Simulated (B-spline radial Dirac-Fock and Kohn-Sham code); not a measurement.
## X-ray scattering factor of Np⁶³⁺

System: neptunium as Np⁶³⁺, configuration [Ar] 3d10 4s2.

Level of theory: Dirac-Fock densities; a B-spline atomic structure program. f₀ is the Fourier transform of the spherical electron density, S the Waller-Hartree incoherent function, and s = sin θ/λ. The electron scattering factor follows from the Mott-Bethe formula f_e = 0.023934 Å⁻¹·(Z − f₀)/s².

```tsv
s (Å⁻¹)	f₀	S	f_e (Å)
0	30.000	0.000	–
0.05	29.989	0.013	603.243
0.1	29.956	0.051	150.890
0.15	29.901	0.113	67.121
0.2	29.824	0.201	37.802
0.25	29.725	0.311	24.231
0.3	29.606	0.444	16.859
0.35	29.466	0.597	12.413
0.4	29.306	0.770	9.528
0.45	29.126	0.961	7.549
0.5	28.928	1.169	6.134
0.6	28.478	1.626	4.290
0.7	27.963	2.127	3.177
0.8	27.389	2.661	2.454
0.9	26.764	3.215	1.957
1	26.096	3.779	1.601
1.1	25.392	4.348	1.337
1.2	24.661	4.915	1.136
1.4	23.145	6.035	0.853
1.6	21.598	7.130	0.668
1.8	20.065	8.203	0.539
2	18.577	9.252	0.445
2.5	15.184	11.729	0.298
3	12.361	13.909	0.214
3.5	10.122	15.784	0.162
4	8.419	17.424	0.127
5	6.296	20.146	0.083
6	5.223	22.212	0.058
```

f₀ starts at the number of electrons, 30, and has fallen to half at s ≈ 2.53 Å⁻¹. The sum of ⟨r²⟩ over the electrons is 0.6013 bohr². For an ion f_e diverges as s goes to zero, because of the net charge.

Values without a named source are computed, but for edge energies of neutral atoms, which are taken from tables.
